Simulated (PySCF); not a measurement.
Input for PySCF:
```python
from pyscf import gto, scf

mol = gto.M(
    atom='''
C    -0.59511125    1.47704196   -0.91929580
Si    0.04681583    0.06294566    0.22966440
C     1.54044299   -0.63845232   -0.77480910
C    -1.29351204   -1.30673132   -0.01396323
O     0.34393828    0.46243812    1.68725803
H    -0.79483225    1.16009724   -1.94158935
H    -1.51677633    1.89790222   -0.52136093
H     0.13130142    2.28653779   -0.96382848
H     1.93975327   -1.52615906   -0.28750007
H     1.29532093   -0.91042244   -1.80017438
H     2.34590608    0.09273565   -0.81399341
H    -1.47838531   -1.56449408   -1.05550380
H    -2.24102937   -0.98891617    0.41748374
H    -0.99910443   -2.21917530    0.50150953
''',
    basis='sto-3g',
    charge=1,
    verbose=4,
)

mf = scf.RHF(mol)
mf.kernel()
```

### Question
What does this run give for the HOMO energy, number of basis functions, nuclear repulsion energy, total energy, Mulliken (on the basis functions themselves) charges in atom order?

### Answer

The HOMO energy is -15.17 eV. The number of basis functions is 38. The nuclear repulsion energy comes out as 239.1256 Eh. The total energy is -476.5439 Eh and the Mulliken (on the basis functions themselves) charges in atom order is C1 -0.26, Si2 0.91, C3 -0.33, C4 -0.33, O5 0.03, H6 0.15, H7 0.13, H8 0.13, H9 0.09, H10 0.11, H11 0.09, H12 0.11, H13 0.09, H14 0.09. These values are for the closed-shell singlet of the cation (CH3)3SiO+, which RHF with the default spin imposes. A triplet, with two unpaired electrons mostly on oxygen, may lie lower, and this run doesn't test it.
